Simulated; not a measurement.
Species: InCl (charge 0, triplet). SMILES: [Cl][In]
Geometry from a B3LYP-D3(BJ)/def2-TZVP optimisation:
```xyz
2

In     0.0000     0.0000    -0.6188
Cl     0.0000     0.0000     1.7837
```
Charge 0, spin multiplicity 3. This triplet is an excited state: the ground state of InCl is a closed-shell singlet, whose electron affinity is smaller by the singlet-triplet gap.

Wanted: vertical electron affinity (to the doublet state of charge -1; a negative value means that the extra electron is unbound and the number depends on the basis; each state is the SCF solution reached for its spin), in eV. Frozen core in correlated methods unless marked; unrestricted references for open shells; no spin-orbit coupling. Frozen are the shells of the preceding noble gas and the d and f shells that filled before the atom's block. Elements after Kr use the def2 effective core potentials (scalar-relativistic). Only the aug- sets hold the full diffuse shells that anions need, so the other rows hang on the basis. CBS(X,Y): correlation extrapolated as X^-3; Hartree-Fock from the larger set. [CCSD(T)-MP2]/basis is that difference in the basis named.

```json
[
 {"level": "HF/def2-TZVPPD", "program": "unnamed code", "vertical electron affinity (eV)": "2.49"},
 {"level": "B3LYP/def2-TZVPD", "program": "unnamed code", "vertical electron affinity (eV)": "?"},
 {"level": "CAM-B3LYP/def2-TZVPD", "program": "unnamed code", "vertical electron affinity (eV)": "?"},
 {"level": "wB97X-V/def2-TZVPD", "program": "unnamed code", "vertical electron affinity (eV)": "3.74"},
 {"level": "wB97X/def2-TZVPD", "program": "unnamed code", "vertical electron affinity (eV)": "4.02"},
 {"level": "RI-MP2/CBS(def2-TZVPPD,def2-QZVPPD)", "program": "unnamed code", "vertical electron affinity (eV)": "?"},
 {"level": "CCSD/def2-QZVPPD", "program": "unnamed code", "vertical electron affinity (eV)": "3.42"},
 {"level": "CCSD(T)/def2-TZVPPD", "program": "unnamed code", "vertical electron affinity (eV)": "3.38"},
 {"level": "RI-MP2/CBS(def2-TZVPPD,def2-QZVPPD)+[CCSD(T)-MP2]/def2-SVPD", "program": "unnamed code", "vertical electron affinity (eV)": "3.52"}
]
```

Task: Fill in the missing entries.

Result: 
- B3LYP/def2-TZVPD, vertical electron affinity (eV): 3.88
- CAM-B3LYP/def2-TZVPD, vertical electron affinity (eV): 3.85
- RI-MP2/CBS(def2-TZVPPD,def2-QZVPPD), vertical electron affinity (eV): 3.34
